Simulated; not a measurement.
`BN=CC` + `C[SiH2][CH2][GeH3]` → `B[SiH2][CH2][GeH3]` + `C/C=N/C`  (formal exchange of groups at a B–N bond)

Calculated with an electronic-structure code (gas phase, PBE0-D4/def2-TZVP geometries, no zero-point term in ΔE). CBS: MP2 limit from def2 TZ/QZ plus the TZ coupled-cluster correction, frozen cores. DFT in def2-TZVPP. B3LYP here is the variant with VWN-RPA as its local correlation; programs differ in this. For Ge outer-core shells are correlated without core-valence functions, which leaves a few kJ/mol of doubt a bond. Scalar relativity is left out up to krypton. One conformer a species, not always the lowest.

`BN=CC`:

```xyz
10

B    -1.703   -0.740    0.964
N    -0.820   -0.172    0.112
C     0.005    0.347   -0.659
C     1.475    0.415   -0.406
H    -2.208   -0.061    1.812
H    -1.956   -1.905    0.844
H    -0.347    0.792   -1.598
H     1.805    1.459   -0.396
H     1.730   -0.055    0.543
H     2.018   -0.081   -1.216
```

`C[SiH2][CH2][GeH3]`:

```xyz
14

C    -1.754   -0.849   -0.410
Si   -0.778    0.705   -0.774
C     1.057    0.449   -0.511
Ge    1.552   -0.086    1.306
H    -1.640   -1.153    0.634
H    -2.818   -0.690   -0.600
H    -1.418   -1.676   -1.040
H    -1.243    1.809    0.114
H    -1.028    1.128   -2.183
H     1.587    1.378   -0.741
H     1.428   -0.313   -1.202
H     0.969    0.905    2.328
H     3.084   -0.117    1.462
H     1.002   -1.490    1.618
```

`B[SiH2][CH2][GeH3]`:

```xyz
13

B    -1.993    0.678    1.806
Si   -0.220    0.153    1.016
C    -0.161   -0.033   -0.848
Ge    1.593   -0.552   -1.545
H    -2.083    0.833    2.990
H    -2.984    0.843    1.157
H     0.186   -1.138    1.653
H     0.792    1.168    1.443
H    -0.450    0.911   -1.319
H    -0.891   -0.785   -1.164
H     2.018   -1.903   -0.942
H     2.641    0.510   -1.169
H     1.551   -0.686   -3.079
```

`C/C=N/C`:

```xyz
11

C     1.374   -0.077   -1.245
C     0.320   -0.290   -0.216
N    -0.412    0.644    0.206
C    -1.402    0.331    1.202
H     2.353   -0.373   -0.855
H     1.183   -0.702   -2.123
H     1.405    0.969   -1.545
H     0.207   -1.319    0.166
H    -2.392    0.600    0.823
H    -1.410   -0.728    1.499
H    -1.227    0.946    2.089
```

Task: Is it downhill or uphill in electronic energy at CCSD(T)/CBS, and by how much? (Estimate.)

Result: The calculation gave: Uphill: ΔE = +2.09 eV.

Task: What do these levels give: PBE-D4, r2SCAN-D4, ωB97X-V, ωB97M-V, PBE, PBE0, B3LYP, MP2/def2-TZVPP, CCSD/def2-TZVPP, HF/def2-QZVPP, HF/CBS(def2), MP2/CBS(def2)? (Estimate.)

Result: the program gave: PBE-D4 2.20, r2SCAN-D4 2.24, ωB97X-V 2.05, ωB97M-V 2.18, PBE 2.18, PBE0 2.13, B3LYP 2.18, MP2/def2-TZVPP 2.17, CCSD/def2-TZVPP 2.04, HF/def2-QZVPP 1.92, HF/CBS(def2) 1.92, MP2/CBS(def2) 2.19 eV.

Largest T1 diagnostic among the species: 0.015.

From PBE to PBE0 (25 % exact exchange), in def2-TZVPP and without D4, ΔE moves by −0.05 eV. In def2-TZVPP, CCSD(T) changes the Hartree–Fock value by +0.15 eV (the triples alone add +0.03 eV) and MP2 changes it by +0.24 eV.

Wall times of runs on species here (10 to 14 atoms): PBE0-D4/def2-TZVPP single point (4 runs), 2 to 6 s each on 2 to 4 threads, plus one NVIDIA H100 GPU for one of the runs; r2SCAN-D4/def2-TZVPP single point (4 runs), 3.6 to 8.5 s each on 2 to 4 threads, plus one NVIDIA H100 GPU for one of the runs; B97M-V/def2-TZVPP single point (2 runs), 7.5 to 12 s each on 2 threads; wB97M-V/def2-TZVPP single point (4 runs), 3.9 to 21 s each on 2 to 4 threads, plus one NVIDIA H100 GPU for one of the runs; PBE0-D4/def2-TZVP relaxation (4 runs), 18 to 42 s each on 2 to 4 threads, plus one NVIDIA H100 GPU for one of the runs; PBE0-D4/def2-TZVP vibrational analysis (2 runs), 1.7 to 2.5 min each on 2 threads. They ran on various AMD EPYC and Arm Neoverse processors. The hosts and some GPUs were shared, so the times are rough. The program was a development build.
